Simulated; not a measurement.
Results of a calculation; reference values are marked as such.
Excited configurations of Sg3+: one electron is placed in a higher orbital outside [Rn] 5f14 6d2. The ground configuration is [Rn] 5f14 6d3. Level of theory: scalar-relativistic Kohn-Sham, SCAN, spin-polarised, spherical densities, finite nucleus; open shells are filled with parallel spins first (spin-orbit coupling, left out, can overturn this in heavy ions); meta-GGA in the generalised Kohn-Sham scheme; Fermi nuclear charge, rms radius 5.97 fm (estimated from 0.836 A^(1/3) + 0.57 fm) (a radial shooting solver on a logarithmic mesh with Libxc functionals). Excitation = E - E(ground); binding = E(ion) - E, where the ion is the core of charge +4; n* = 4/sqrt(2 binding) in atomic units, and the quantum defect is n - n*.

\begin{tabular}{lrrrrrr}
outer orbital & excitation (eV) & binding (eV) & n* & quantum defect & eigenvalue (eV) & <r> (bohr) \\ \hline
6f & 21.057 & 14.651 & 3.855 & 2.145 & -12.197 & 4.004 \\
7s & -0.559 & 36.267 & 2.450 & 4.550 & -32.217 & 2.490 \\
7p & 10.605 & 25.103 & 2.945 & 4.055 & -22.237 & 3.199 \\
7d & 19.584 & 16.124 & 3.674 & 3.326 & -14.085 & 4.529 \\
7f & 26.258 & 9.450 & 4.800 & 2.200 & -8.204 & 7.259 \\
\end{tabular}

The Delta-SCF ionisation energy is 35.708 eV (NIST Atomic Spectra Database: 35.5 eV, semi-empirical). Self-interaction in the functional shifts the binding energies and quantum defects, so they are the method's values and not measured ones. Open shells are spherical and high-spin; term and fine-structure splittings are not resolved. Spin-orbit splitting is averaged out at the scalar-relativistic level. A negative excitation energy means that this level of theory puts the configuration below the NIST ground configuration.

Time and hardware: 7 timed runs behind this took 0.4 to 0.42 s of wall time each (median 0.42 s), on one thread (processor not recorded).
